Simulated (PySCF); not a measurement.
# Spin-rotation constants: SMILES C1(C=O)=PC=C(C)C=P1, C6H6OP2

Geometry:
| atom | x (Å) | y (Å) | z (Å) |
| --- | --- | --- | --- |
| C1 | -2.544 | 0.574 | -0.003 |
| C2 | -1.083 | 0.226 | 0.008 |
| C3 | -0.407 | 0.241 | -1.204 |
| P4 | 1.256 | -0.080 | -1.561 |
| C5 | 1.910 | -0.439 | 0.027 |
| C6 | 3.330 | -0.743 | -0.023 |
| O7 | 3.969 | -0.732 | -1.050 |
| P8 | 1.144 | -0.474 | 1.595 |
| C9 | -0.496 | -0.063 | 1.232 |
| H10 | -2.660 | 1.656 | 0.082 |
| H11 | -3.066 | 0.114 | 0.833 |
| H12 | -3.015 | 0.259 | -0.931 |
| H13 | -0.999 | 0.491 | -2.078 |
| H14 | 3.801 | -0.990 | 0.949 |
| H15 | -1.144 | -0.031 | 2.102 |

Theory: PySCF 2.14.0, GIAO KT3/pcSseg-1 magnetisability, rotational g tensor and spin-rotation constants, non-relativistic, gas phase. Geometry: GFN2-xTB.

Problem. Give the nuclear spin-rotation constants along the inertial axes (H = +C I·J) beside the isotropic shieldings.

Solution. Rotational constants 2.3513, 0.8931, 0.6499 GHz. A star marks the isotopologue with that one atom substituted, in its own axes.
| atom | isotope | Caa (kHz) | Cbb (kHz) | Ccc (kHz) | mean (kHz) | σ (ppm) |
| --- | --- | --- | --- | --- | --- | --- |
| P4 | 31P | 6.918 | 2.338 | 0.683 | 3.313 | 69.5 |
| P8 | 31P | 7.305 | 2.161 | 0.716 | 3.394 | 67.1 |
| H10 | 1H | -0.199 | -0.102 | 0.020 | -0.094 | 28.6 |
| H11 | 1H | -0.136 | -0.033 | -0.054 | -0.074 | 29.3 |
| H12 | 1H | -0.209 | -0.013 | -0.048 | -0.090 | 29.2 |
| H13 | 1H | -0.119 | 0.084 | -0.068 | -0.034 | 22.6 |
| H14 | 1H | -0.076 | 0.074 | -0.055 | -0.019 | 21.5 |
| H15 | 1H | 0.043 | 0.020 | -0.069 | -0.002 | 22.8 |
| C1 | 13C* | 0.310 | 0.140 | 0.131 | 0.194 | 153.8 |
| C2 | 13C* | 1.111 | 0.350 | 0.066 | 0.509 | 50.5 |
| C3 | 13C* | 0.878 | 0.501 | 0.082 | 0.487 | 30.1 |
| C5 | 13C* | 1.579 | 0.373 | 0.078 | 0.677 | -1.5 |
| C6 | 13C* | 1.103 | 0.406 | 0.163 | 0.557 | 3.7 |
| O7 | 17O* | -1.886 | -0.689 | -0.023 | -0.866 | -258.6 |

For the geometry as given, no vibrational averaging.

Time and hardware: the PySCF run behind this (15 atoms in its input) took 1.7 min (wall time) on one thread of Arm Neoverse N1, with a peak memory of 0.71 GiB. The host was shared with other jobs, which can slow a run.
